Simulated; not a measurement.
Basis-set extrapolation for `F/C=C(\Cl)BS` (PBE0-D4/def2-TZVP geometry, frozen core). Multiplicity 1, RHF reference.

```csv
,def2-TZVPP,def2-QZVPP
HF,-1058.745460,-1058.777961
MP2 correlation,-1.023156,-1.108838
CCSD(T) correlation,-1.118934,not run
```

Energies in hartree. Use E(X) = E(∞) + A·exp(−7.88·√X) for Hartree–Fock and E(X) = E(∞) + B·X^(−2.97) for correlation, with X = 3 and 4, and add CCSD(T) minus MP2 of the smaller set to the MP2 limit.

Question: What is the CCSD(T) energy at the basis-set limit?

Answer: HF limit: -1058.777961 + (-0.032501) × 0.13774 = -1058.78244. MP2 limit: -1.108838 + (-0.085682) × 0.74074 = -1.17231. Higher-order term: -1.118934 − (-1.023156) = -0.09578. Total: -1060.05053 hartree, 488.7 kJ/mol below CCSD(T)/def2-TZVPP.

Wall times of runs on this molecule (9 atoms): PBE0-D4/def2-TZVPP single point, 3.6 s; CCSD(T)/def2-TZVPP single point, 3.1 min. They ran on 4 threads of Arm Neoverse V1. The hosts were shared with other jobs. The program was a development build.
